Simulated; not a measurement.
`C=CC#[C][GaH2]` + `[CH3][AlH][OH]` → `[CH3][AlH][O][GaH2]` + `C#CC=C`  (ligand exchange at a Ga–C bond)

Program: an electronic-structure code. Geometries: PBE0-D4/def2-TZVP. ΔE: electronic, gas phase. CCSD(T)/CBS is the MP2 limit (def2-TZVPP, def2-QZVPP) plus CCSD(T) − MP2 in def2-TZVPP, frozen cores. For Ga outer-core shells are correlated without core-valence functions, which leaves a few kJ/mol of doubt a bond. Scalar relativity is left out up to krypton. One conformer a species, not always the lowest.

```tsv
species	MP2/def2-QZVPP energy (Eh)
`C=CC#[C][GaH2]`	-2078.78135
`[CH3][AlH][OH]`	-358.23561
`[CH3][AlH][O][GaH2]`	-2282.59317
`C#CC=C`	-154.43599
```

(1) Work out ΔE.

Largest T1 diagnostic among the species: 0.014.

Results:

(1) ΔE = (-2282.59317) + (-154.43599) − (-2078.78135) − (-358.23561) = -0.01220 Eh = -7.7 kcal/mol. CCSD(T)/CBS gives -7.8 kcal/mol.

At CCSD(T), def2-SVP lies −3.5 kcal/mol from the extrapolated value and def2-TZVPP −0.2 kcal/mol. Leaving LDA and LC-ωPBE aside and taking each functional with its dispersion term where it has one, the values, not all of them listed here, spread over 3.2 kcal/mol, from CAM-B3LYP-D4 to revPBE-D4. In def2-TZVPP, CCSD(T) changes the Hartree–Fock value by +1.7 kcal/mol (the triples alone add +0.4 kcal/mol) and MP2 changes it by +2.1 kcal/mol.

Wall-clock times of runs on species here (8 to 10 atoms): revPBE-D4/def2-TZVPP single point (4 runs), 0.75 to 2.6 s each; PBE0-D4/def2-TZVP vibrational analysis (4 runs), 33 s to 1.7 min each. They ran on 2 to 4 threads of various AMD EPYC, Arm Neoverse and Intel Xeon processors (where recorded). Some hosts were shared, and the program was a development build.
